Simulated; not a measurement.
Basis sets compared for V(S2CMe)3 (C6H9S6V). The state is a triplet with charge 0. Geometry PBE-D4/def2-SVP. The program on 8 threads of Arm Neoverse N1 on a shared host; times are rough, and most runs start from earlier orbitals.

```xyz
22

V    -0.004   -0.005   -0.027
S     1.114   -1.460    1.560
C     0.330   -2.710    0.700
C     0.455   -4.143    1.127
S    -0.646   -2.266   -0.628
H     0.337   -4.825    0.262
H     1.427   -4.324    1.626
H    -0.348   -4.382    1.857
S     1.141    2.042    0.587
C     2.252    1.577   -0.624
C     3.488    2.383   -0.895
S     1.934    0.133   -1.478
H     3.807    2.275   -1.951
H     3.326    3.451   -0.653
H     4.318    2.013   -0.254
S    -2.015    0.370    1.274
C    -2.589    1.113   -0.153
C    -3.939    1.766   -0.200
S    -1.550    1.133   -1.507
H    -4.362    1.726   -1.223
H    -4.635    1.292    0.519
H    -3.841    2.838    0.081
```

Binding counts from free atoms (V quartet, S triplet, C triplet, H doublet) in the same basis, without a counterpoise term.

```
           level  functions  energy (Eh)  HOMO (eV)  LUMO (eV)  binding per atom (eV)  wall time
 PBE-D4/def2-SVP        268   -3564.8426      -4.59      -4.09                      –       17 s
PBE0-D4/def2-SVP        268   -3565.0540      -6.54      -2.85                   4.21       38 s
```

(1) Estimate the rows for PBE-D4/def2-TZVP (with forces), PBE0-D4/def2-TZVP (with forces).

## Answers

(1) 
```
                          level  functions  energy (Eh)  HOMO (eV)  LUMO (eV)  binding per atom (eV)  wall time
 PBE-D4/def2-TZVP (with forces)        507   -3566.0483      -4.64      -4.17                      –       39 s
PBE0-D4/def2-TZVP (with forces)        507   -3566.2464      -6.53      -2.86                      –    9.9 min
```
